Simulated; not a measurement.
Relaxation path of H8NSi3 (intended: SMILES [SiH2]N([SiH3])[SiH3]) (torsions set: Si3-N2-Si4-H10 = 120 deg, Si4-N2-Si3-H7 = 90 deg). Method: B3LYP (VWN5)/def2-TZVP, unrestricted as run.

```xyz
12

Si    -1.5506     1.1617    -0.0601
N     -0.0987     0.1917    -0.0475
Si    -0.1899    -1.5419    -0.1738
Si     1.4580     0.9365     0.1848
H     -2.3717     0.8082    -1.2151
H     -2.2684     1.0473     1.2100
H     -0.3755    -2.1004     1.1645
H      1.0735    -1.9900    -0.7538
H     -1.3055    -1.9040    -1.0468
H      1.7504     1.8523    -0.9234
H      2.4351    -0.1547     0.2239
H      1.4434     1.6933     1.4372
```
Charge 0, spin multiplicity 2.

Energy above the end point at the optimiser's evaluations (trial steps that it rejected included):

```tsv
evaluation	kcal/mol
1	4.38
2	2.65
3	2.50
4	2.22
5	2.03
6	1.84
7	1.49
8	1.21
9	1.04
10	0.82
11	0.51
12	0.39
13	0.32
14	0.27
15	0.25
16	0.24
17	0.21
18	0.17
19	0.12
20	0.06
21	0.02
22	0.02
23	0.01
24	0.00
25	0.00
26	0.00
27	0.00
28	0.00
```

Distances along the way (Å):

```json
[
 {"evaluation": "1", "Si1–H5": "1.46", "Si1–H6": "1.46", "Si3–H8": "1.46"},
 {"evaluation": "6", "Si1–H5": "1.50", "Si1–H6": "1.51", "Si3–H8": "1.48"},
 {"evaluation": "11", "Si1–H5": "1.49", "Si1–H6": "1.49", "Si3–H8": "1.48"},
 {"evaluation": "17", "Si1–H5": "1.49", "Si1–H6": "1.49", "Si3–H8": "1.48"},
 {"evaluation": "22", "Si1–H5": "1.49", "Si1–H6": "1.49", "Si3–H8": "1.48"},
 {"evaluation": "28", "Si1–H5": "1.49", "Si1–H6": "1.49", "Si3–H8": "1.48"}
]
```

Outcome: the intended bonds are there; minimum (C1). <S²> = 0.75.
